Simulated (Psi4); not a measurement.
C3H7O, doublet, geometry from GFN2-xTB.

The Psi4 input:
```
memory 2 GB

molecule {
0 2
O     0.00603261    1.39945068    0.10521327
C    -0.01052600    0.01737478    0.17269437
H     0.91691624    1.70866002    0.14601563
C    -1.34102772   -0.59836921   -0.06927069
C     1.24583048   -0.72781260   -0.10982389
H    -1.49928663   -0.83397408   -1.12962906
H     1.48877769   -0.74519186   -1.18250461
H    -2.11939352    0.09363073    0.24088969
H     2.09395553   -0.27939847    0.41110616
H    -1.43953471   -1.52700685    0.49162855
H     1.14464384   -1.75948281    0.21918865
}

set {
  basis def2-svp
  reference uks
  scf_type pk
  puream true
  d_convergence 1e-8
  dft_radial_points 99
  dft_spherical_points 590
}

energy('b3lyp5')
print_variables()
```

### Question
What does this run give for the dipole moment, total energy?

### Answer

```json
{
  "dipole_moment": "1.43 D",
  "total_energy": "-193.4386 Eh"
}
```

These values belong to the state on which the SCF converged, which isn't shown to be the lowest.

### Question
Roughly what does it cost on one core?

### Answer
very roughly 30 core-seconds.
